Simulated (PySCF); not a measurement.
CF, charge +1, singlet, geometry from GFN2-xTB (a state made from the parent by changing its charge). Base run: PySCF with HF/def2-SV(P).

The PySCF input:
```python
from pyscf import gto, scf

mol = gto.M(
    atom='''
C    -0.000000   -0.000000   -0.680238
F     0.000000    0.000000    0.453492
''',
    basis='def2-sv(p)',
    charge=1,
    spin=0,
    verbose=4,
)

mf = scf.RHF(mol)
mf.kernel()
```

The base run was repeated with changes; each row names its change, and settings that it needs were set with it.

```
change                                                                            ΔE vs base (mEh)  SCF cycles
--------------------------------------------------------------------------------  ----------------  ----------
base                                                                                         0.000           9
solver = newton                                                                              0.000           -
diis = off; damp = 0.3 (with mf.diis_start_cycle = 200; with mf.max_cycle = 150)             0.000          16
conv_tol = 1e-12                                                                             0.000          10
diis_space = 12                                                                              0.000           9
diis = off (with mf.max_cycle = 100)                                                         0.000          29
init_guess = sap                                                                             0.000           8
init_guess = mod_huckel                                                                      0.000           8
conv_tol = 1e-4                                                                              0.001           5
conv_tol_grad = 1e-7                                                                         0.000          10
level_shift = 1.0 (with mf.max_cycle = 100)                                                  0.000          14
level_shift = 0.5 (with mf.max_cycle = 100)                                                  0.000          11
DIIS = ADIIS                                                                                 0.000          14
```
